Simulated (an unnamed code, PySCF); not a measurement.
Noncovalent pair: CH2O (SMILES C=O) (first 4 atoms) with CH6Si (SMILES C[SiH3]); geometry from B3LYP-D3(BJ)/def2-TZVP.
(charge 0, multiplicity 1):
```xyz
12

C      0.17192     0.23390    -0.28016
O     -0.81602    -0.03472     0.34573
H      1.15053     0.38757     0.21129
H      0.15313     0.34126    -1.38119
C     -1.41403    -0.52141     3.72085
Si     0.37570    -0.05372     3.43322
H     -1.48766    -1.50303     4.19279
H     -1.94880    -0.55160     2.77167
H     -1.90456     0.20344     4.37330
H      1.11370    -0.00860     4.72219
H      0.49657     1.28411     2.80367
H      1.06378    -1.03762     2.56147
```

Interaction energies are E(AB) − E(A) − E(B) at the monomers' geometry in the complex; basis-set methods are counterpoise corrected.

Correlated levels freeze the cores. CBS(a, b) extrapolates the correlation energy as X⁻³ and adds the Hartree–Fock energy of set b.

Codes used: unnamed code (Gaussian orbitals); PySCF for the dispersion terms. Values without a source in brackets are computed.

### Question
What interaction energy does BHLYP-D3(BJ)/def2-TZVPPD give?

### Answer
-12 kJ/mol

The unnamed code is an electronic-structure program.
